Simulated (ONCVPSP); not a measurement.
## Configuration tests for actinium (Ac) (ONCV)

* Element: Ac (Z = 89)
* Generator: ONCVPSP 4.0.1
* Type: optimised norm-conserving Vanderbilt (ONCV)
* Functional: LDA (Perdew-Wang 92)
* Relativity: scalar-relativistic
* Frozen core: [Xe] 4f14 5d10
* Valence charge: 11
* Reference configuration: 6s2 6p6 6d1 7s1 7p1
* Partial waves: 6s+7s: rc 2.95 bohr, ncon 3, nbas 7, qcut 3.9 1/bohr, 3 projectors, debl 2.5 Ha; 6p+7p: rc 3.45 bohr, ncon 4, nbas 9, qcut 4 1/bohr, 2 projectors; 6d: rc 4.00 bohr, ncon 4, nbas 9, qcut 3.7 1/bohr, 2 projectors, debl 1.5 Ha; f scattering state at 0.46 Ha: rc 3.85 bohr, ncon 3, nbas 7, qcut 3.4 1/bohr, 2 projectors, debl 2.9 Ha
* Local potential: polynomial inside 2.15 bohr (lpopt 5, dvloc0 0 Ha)
* Core correction: Teter function, fcfact 2, rcfact 1.4

In the f channel the program set the typed energies aside and used -0.049, 2.851 Ha.

Energies are relative to the spin-unpolarised reference configuration 6s2 6p6 6d1 7s1 7p1; without spin polarisation the order of configurations can differ from experiment.

```tsv
valence configuration	charge	ΔE all-electron (eV)	error AE − PS (meV)
6s2 6p6 6d1 7s2 7p0	0	-2.920	-1.0
6s2 6p6 6d1 7s1 7p0	+1	3.533	-1.6
6s2 6p6 6d1 7s0 7p0	+2	15.055	-8.3
```

Question: What are ΔE and the potential's error for 6s2 6p6 6d1 7s0 7p1?

Answer: ΔE = 7.201 eV all-electron; the error (AE − PS) is -3.4 meV.

Note: no bound ghost flagged; GHOST(+) flagged for s at 115.4 eV.

Cost: the ONCVPSP run behind this needed 9.4 s of wall time on one thread (processor not recorded).
